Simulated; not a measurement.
`C[SiH2]C=C(F)F` + `C[SiH](S)Cl` → `C[SiH2]S[SiH](C)Cl` + `C=C(F)F`  (ligand exchange at the Si–C bond)

Isolated molecules relaxed with PBE0-D4/def2-TZVP; ΔE leaves out vibrations. CCSD(T)/CBS is the MP2 limit (def2-TZVPP, def2-QZVPP) plus CCSD(T) − MP2 in def2-TZVPP, frozen cores. Each species was taken in one conformer, which may not be the lowest.

| species | CCSD(T)/CBS(def2) energy (Eh) |
| --- | --- |
| `C[SiH2]C=C(F)F` | -606.41343 |
| `C[SiH](S)Cl` | -1187.79090 |
| `C[SiH2]S[SiH](C)Cl` | -1517.37511 |
| `C=C(F)F` | -276.85281 |

Task: Work out ΔE.

Result: ΔE = (-1517.37511) + (-276.85281) − (-606.41343) − (-1187.79090) = -0.02359 Eh = -0.64 eV.

Largest T1 diagnostic among the species: 0.012.

In def2-TZVPP, CCSD(T) changes the Hartree–Fock value by −0.04 eV (the triples alone add −0.02 eV) and MP2 changes it by −0.09 eV. The D4 term adds −0.11 eV with B3LYP and −0.07 eV with PBE0; it sums over pairs of atoms, weighted by their polarisabilities, and B3LYP, whose exchange is more repulsive, gets the larger term.

B3LYP here is the variant with VWN-RPA as its local correlation; programs differ in this.

Wall times of runs on species here: PBE0-D4/def2-TZVP vibrational analysis (2 runs), 80 s to 2.1 min each. They ran on 2 threads (processor not recorded). Development build of the program.
